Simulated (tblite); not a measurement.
CH2I, charge +1, singlet, geometry from GFN2-xTB (a state made from the parent by changing its charge); GFN1-xTB (tblite).

Input for tblite:
```
$ tblite run mol.xyz --method gfn1 --charge 1 --spin 0 --efield 0,0,0.1 --json tblite.json --no-restart

# file mol.xyz
4

C     -1.70027081    -0.01933978    -0.01336973
I      0.27737169     0.00315497     0.00218105
H     -2.26005831     0.91811032    -0.04479860
H     -2.23901642    -0.96928517     0.00942106
```

What does tblite print? Leave out banner, timings and long lists.


```
xTB calculator
 | screened Coulomb repulsion
 | Coulomb electrostatics
 |  * isotropic Klopman-Ohno-Mataga-Nishimoto electrostatics
 |  * onsite third-order electrostatics
 | DFT-D3(BJ) dispersion correction
 | Interactions (1)
 | [1] electric field

halogen bonding energy    0.0000000000000E+00 Eh
repulsion energy          5.4248080686003E-02 Eh
dispersion energy        -8.0481019308553E-04 Eh
interaction energy        0.0000000000000E+00 Eh
number of electrons       1.2000000000000E+01 e
integral cutoff           2.3808421393427E+01 bohr

------------------------------------------------------------
  cycle        total energy    energy error   density error
------------------------------------------------------------
      1     -6.351301164290  -6.4047444E+00   4.4109737E-01
      2     -6.323558166262   2.7742998E-02   2.8339231E-01
      3     -6.542180723033  -2.1862256E-01   1.0135781E-01
      4     -6.517102975067   2.5077748E-02   1.1561913E-01
      5     -6.537712483777  -2.0609509E-02   4.4948564E-02
      6     -6.542376606628  -4.6641229E-03   3.9824249E-03
      7     -6.542179781423   1.9682521E-04   1.0050153E-02
      8     -6.542339059951  -1.5927853E-04   5.2429585E-03
      9     -6.542397487561  -5.8427611E-05   6.2488847E-04
     10     -6.542398299694  -8.1213284E-07   1.1492381E-04
     11     -6.542398324596  -2.4902127E-08   2.8575441E-05
     12     -6.542398326278  -1.6812836E-09   1.7459029E-08
------------------------------------------------------------

electronic energy        -6.5958415967706E+00 Eh
total energy             -6.5423983262777E+00 Eh

Post processing:
 | Mayer-Wiberg bond orders

[Info] JSON dump of results written to 'tblite.json'
```
